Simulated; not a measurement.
The gradient vanishes at this geometry of O2Zn2.

```xyz
4

Zn     0.5236    -0.9068     1.4869
O      0.7057     0.4074     0.0000
Zn    -0.5236     0.9068    -1.4870
O     -0.7057    -0.4074     0.0000
```
Charge 0, spin multiplicity 1.

### Question
Is this stationary point a minimum or a saddle point for B3LYP (VWN5)-D3(BJ)/def2-TZVP, restricted? Give the evidence from the Hessian.

### Answer
Minimum. Vibrational wavenumbers (cm⁻¹): 73, 211, 248, 396, 433, 737. The finite-difference Hessian keeps the D3 coordination weights fixed. Another start of this set ends 45.6 kcal/mol lower at this level (planar, 4 bonds (2 O with 2 neighbours, 2 Zn with 2 neighbours); that end against this one: O–Zn 1.89 against 1.99 Å; corresponding bond angles differing by up to 55°; D2h).  The multiplicity was held at 1; other spin states were not compared, and one may lie lower.
